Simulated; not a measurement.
Program: an electronic-structure code. Geometries: PBE0-D4/def2-TZVP. ΔE: electronic, gas phase. CCSD(T)/CBS adds triple-zeta CCSD(T) − MP2 to the extrapolated MP2 energy (def2 sets, frozen cores). DFT in def2-TZVPP. B3LYP here is the variant with VWN-RPA as its local correlation; programs differ in this. Each species was taken in one conformer, which may not be the lowest.

Reaction (redistribution): `C=CC[SiH2]F` + `BN(C)C` → `C=CC[SiH3]` + `CN(C)BF`

```tsv
level	ΔE (kJ/mol)	difference from CCSD(T)/CBS
LDA (SPW92)	-8.3	-16.3
PBE-D4	-2.6	-10.6
revPBE-D4	-1.9	-9.9
r2SCANh-D4	0.7	-7.3
BHLYP-D4	2.6	-5.4
ωB97M-V	3.3	-4.7
revPBE	-1.7	-9.7
PBE0	-2.0	-10.0
B3LYP	1.7	-6.3
CAM-B3LYP	1.9	-6.1
LC-ωPBE	0.8	-7.2
RPA@PBE/def2-TZVPP	4.3	-3.7
CCSD/def2-SVP	-24.6	-32.6
CCSD(T)/def2-TZVPP	3.7	-4.3
HF/def2-QZVPP	3.2	-4.8
CCSD/CBS(def2)	7.9	-0.1
CCSD(T)/CBS	8.0	0
```

Largest T1 diagnostic among the species: 0.012.

Leaving LDA and LC-ωPBE aside and taking each functional with its dispersion term where it has one, the values, not all of them listed here, spread over 6.9 kJ/mol, from PBE-D4 to B2PLYP. LDA lies −5.6 kJ/mol from PBE without D4. At CCSD(T), def2-SVP lies −33.1 kJ/mol from the extrapolated value and def2-TZVPP −4.3 kJ/mol.

CCSD(T)/CBS has its own doubt, a few kJ/mol and more with outer-core shells, so smaller differences from it don't rank the levels.

Wall times of runs on species here (12 atoms): revPBE-D4/def2-TZVPP single point (4 runs), 1.2 to 4.9 s each on 2 to 4 threads; PBE0-D4/def2-TZVP vibrational analysis (4 runs), 81 s to 5 min each on 2 to 4 threads, plus one NVIDIA H100 GPU for one of the runs. They ran on various AMD EPYC, Arm Neoverse and Intel Xeon processors (where recorded). Some hosts and some GPUs were shared with other jobs. The program was a development build.
